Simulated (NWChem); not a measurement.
```
                   SMILES   formula       geometry optimised at
-  ----------------------  --------  --------------------------
A           FC1(F)OC1(F)F     C2F4O  B3LYP/6-31G* (spherical d)
B         [CH3][GeH2][Br]   CH5BrGe         PBE-D3(BJ)/def2-SVP
C            CO[Se][SiH3]  CH6OSeSi         PBE-D3(BJ)/def2-SVP
D  [CH3][Sn]([F])([F])[F]   CH3F3Sn         PBE-D3(BJ)/def2-SVP
```

**Question.** Rank by dipole moment, lowest first, as NWChem gives it at PBE/def2-SVP; def2 core potentials past Kr. Flexible species stand in one conformer each, which need not be the lowest.

**Answer.** A (0.61 D), C (1.31 D), B (2.33 D), D (4.48 D)
